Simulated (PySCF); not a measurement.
Ligands exchanged one at a time, C SiH3-C2H5. Isolated molecules, 0 K electronic values unless said otherwise. One relaxed conformer stands for each flexible species; it need not be the lowest. Strings in code marks are SMILES.

Level of theory: TPSSh-D3(BJ)/def2-TZVP // PBE0-D3(BJ)/def2-SVP (PySCF). Excitations are Tamm–Dancoff values on a coarser integration grid. The basis has no diffuse functions, so Rydberg states are missing or too high.

```json
[
 {"species": "0 of 4 SiH3 replaced by C2H5 (`[SiH3]C([SiH3])([SiH3])[SiH3]`)", "HOMO–LUMO gap (eV)": "7.61", "S1 excitation (TDA) (eV)": "[?]", "S1 oscillator strength": "0.037"},
 {"species": "1 of 4 SiH3 replaced by C2H5 (`C(C([SiH3])([SiH3])[SiH3])C` (C–C–C–Si torsion 62°))", "HOMO–LUMO gap (eV)": "7.48", "S1 excitation (TDA) (eV)": "[?]", "S1 oscillator strength": "0.043"},
 {"species": "2 of 4 SiH3 replaced by C2H5", "HOMO–LUMO gap (eV)": "7.37", "S1 excitation (TDA) (eV)": "6.97", "S1 oscillator strength": "0.050"},
 {"species": "4 of 4 SiH3 replaced by C2H5 (`CCC(CC)(CC)CC`)", "HOMO–LUMO gap (eV)": "8.25", "S1 excitation (TDA) (eV)": "[?]", "S1 oscillator strength": "0.002"}
]
```

Problem. Complete the blanks.

Solution. 
- 0 of 4 SiH3 replaced by C2H5 (`[SiH3]C([SiH3])([SiH3])[SiH3]`), S1 excitation (TDA) (eV): 7.20
- 1 of 4 SiH3 replaced by C2H5 (`C(C([SiH3])([SiH3])[SiH3])C` (C–C–C–Si torsion 62°)), S1 excitation (TDA) (eV): 7.08
- 4 of 4 SiH3 replaced by C2H5 (`CCC(CC)(CC)CC`), S1 excitation (TDA) (eV): 7.83
